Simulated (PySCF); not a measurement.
# Magnetisability: `Cl[c]12->[Fe+2]3456789%10(<-[cH]([cH]->3[cH]->41)[cH]->5[cH]->62)<-[cH]1[cH]->7[cH]->8[cH-]->9[cH]->%101`, [C11H10ClFe]+, charge +1

Geometry (Å), atoms numbered from 1 in this order:
```xyz
23

Fe    0.0235   -0.0395    0.0803
C    -0.7827   -0.9317    1.8025
C    -1.1051    0.4444    1.7842
C     0.1020    1.1755    1.7917
C     1.1720    0.2521    1.8146
C     0.6248   -1.0506    1.8268
H    -1.4854   -1.7438    1.8301
H    -2.0951    0.8614    1.7884
H     0.1914    2.2460    1.8028
H     2.2171    0.4984    1.8529
H     1.1804   -1.9691    1.8743
C    -0.7021    1.1845   -1.5525
Cl   -1.5826    2.6490   -1.5123
C    -1.3813   -0.0513   -1.5272
C    -0.6557   -1.2538   -1.5265
C     0.7493   -1.2321   -1.5228
C     1.4285   -0.0014   -1.5139
C     0.7072    1.2037   -1.5154
H    -2.4594   -0.0636   -1.5261
H    -1.1828   -2.1944   -1.5235
H     1.3047   -2.1562   -1.5207
H     2.5065    0.0227   -1.5021
H     1.2246    2.1497   -1.5055
```

Total charge +1.

Method used: PySCF, GIAO KT3/def2-SVP (def2-TZVP on Fe) magnetisability, rotational g tensor and spin-rotation constants, non-relativistic, gas phase. Geometry: GFN2-xTB.

For an ion the centre-of-mass motion in the field is neglected.

Q: How diamagnetic is it, and how anisotropic?

A: Isotropic -2331 × 10⁻³⁰ J/T², or -140.4 × 10⁻⁶ cm³/mol; principal values -3284, -1952, -1759 × 10⁻³⁰ J/T², anisotropy 1438 × 10⁻³⁰ J/T² (root of half the summed squared differences of the principal values). The susceptibility is in cgs units.

Q: Split it along the inertial axes a, b, c into diamagnetic and paramagnetic parts about the centre of mass, with the quadrupole moment.

A: 
```tsv
axis	χ (10⁻⁶ cm³/mol)	diamagnetic (10⁻⁶ cm³/mol)	paramagnetic (10⁻⁶ cm³/mol)	summed x² of all electrons (Å²)	quadrupole Θ (D Å)
a	-163.5	-1216.3	1052.8	318.1	-1.66
b	-151.7	-1788.6	1636.9	183.2	-0.11
c	-105.9	-2127.2	2021.2	103.4	+1.77
```
Anisotropies 2χaa − χbb − χcc = -69.4 and 2χbb − χaa − χcc = -34.0 × 10⁻⁶ cm³/mol. Θ is traceless in Buckingham's convention.

Q: And the rotational g tensor?

A: 
| axis | rotational constant (GHz) | g | nuclear part | electronic part |
| --- | --- | --- | --- | --- |
| a | 1.1156 | +0.0192 | 0.5710 | -0.5517 |
| b | 0.6900 | +0.0078 | 0.5384 | -0.5306 |
| c | 0.5657 | -0.0061 | 0.5311 | -0.5372 |

Asymmetric top; isotopes 12C, 35Cl, 56Fe, 1H; no vibrational averaging.

Cost: the PySCF run behind this (23 atoms in its input) took 10 min on one thread of Arm Neoverse N1, with a peak memory of 1.8 GiB. The host was shared with other jobs.
